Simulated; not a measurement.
Reactions of BrH4InN2, SMILES `[NH2][In]([NH2])[Br]`.

Computed with an electronic-structure code on PBE0-D4/def2-TZVP structures; ΔE is electronic, products minus reactants. CBS: MP2 limit from def2 TZ/QZ plus the TZ coupled-cluster correction, frozen cores. This one scheme is used for every species. Double bonds are as drawn, so ΔE can hold a change between cis and trans. DFT in def2-TZVPP. def2 core potentials past Kr. For Br, In, Mg outer-core shells are correlated without core-valence functions, which leaves a few kJ/mol of doubt a bond. Scalar relativity is left out up to krypton. One conformer a species, not always the lowest.

| reaction | MP2/CBS(def2) (kJ/mol) | CCSD/CBS(def2) (kJ/mol) | B2PLYP (kJ/mol) | CCSD(T)/CBS(def2) (kJ/mol) |
| --- | --- | --- | --- | --- |
| `[NH2][In]([NH2])[Br]` + `C/C=C(\O)Cl` → `[NH2][In]([OH])[Br]` + `C/C=C(\N)Cl` | -37 | -33 | -35 | -33 |
| `[NH2][In]([NH2])[Br]` + `C[CH](C)[Mg][F]` → `C[CH](C)[In]([NH2])[NH2]` + `[F][Mg][Br]` | -78 | -75 | -67 | -74 |
| `[NH2][In]([NH2])[Br]` + HCl → `[NH2][In]([NH2])[Cl]` + HBr | 21 | 20 | 18 | 20 |
| `[NH2][In]([NH2])[Br]` + `Br[SiH]1C=N1` → `[NH2][In]([Br])[Br]` + `N[SiH]1C=N1` | -90 | -96 | -96 | -91 |
| `[NH2][In]([NH2])[Br]` + `CN(C)[SiH]` → `C[N](C)[In]([NH2])[NH2]` + `[SiH]Br` | 144 | 142 | 149 | 141 |
| `[NH2][In]([NH2])[Br]` + H₂ → `[NH2][InH][Br]` + NH₃ | -5 | -19 | -21 | -14 |
| `[NH2][In]([NH2])[Br]` + `C=C(O)S` → `[NH2][In]([SH])[Br]` + `C=C(N)O` | -90 | -94 | -97 | -90 |
| `[NH2][In]([NH2])[Br]` + CH₃OH → `C[O][In]([NH2])[NH2]` + HBr | 123 | 123 | 121 | 120 |
| `[NH2][In]([NH2])[Br]` + `FC1(F)CC1` → `[NH2][In]([F])[Br]` + `NC1(F)CC1` | -78 | -75 | -77 | -75 |
| `[NH2][In]([NH2])[Br]` + `O=CC(O)S` → `[NH2][In]([OH])[Br]` + `NC(S)C=O` | -20 | -20 | -17 | -18 |

Largest T1 diagnostic: 0.015, for `C[O][In]([NH2])[NH2]`.

Wall times of runs on species here (2 to 17 atoms): PBE0-D4/def2-TZVPP single point (29 runs), 0.05 to 16 s each on 2 to 4 threads, plus one NVIDIA H100 GPU for 2 of the runs; PBE0-D4/def2-TZVP vibrational analysis (24 runs), 0.15 s to 7.3 min each on 2 to 4 threads, plus one NVIDIA H100 GPU for 2 of the runs. They ran on various AMD EPYC, Arm Neoverse and Intel Xeon processors (where recorded). Some hosts and some GPUs were shared with other jobs. The program was a development build.
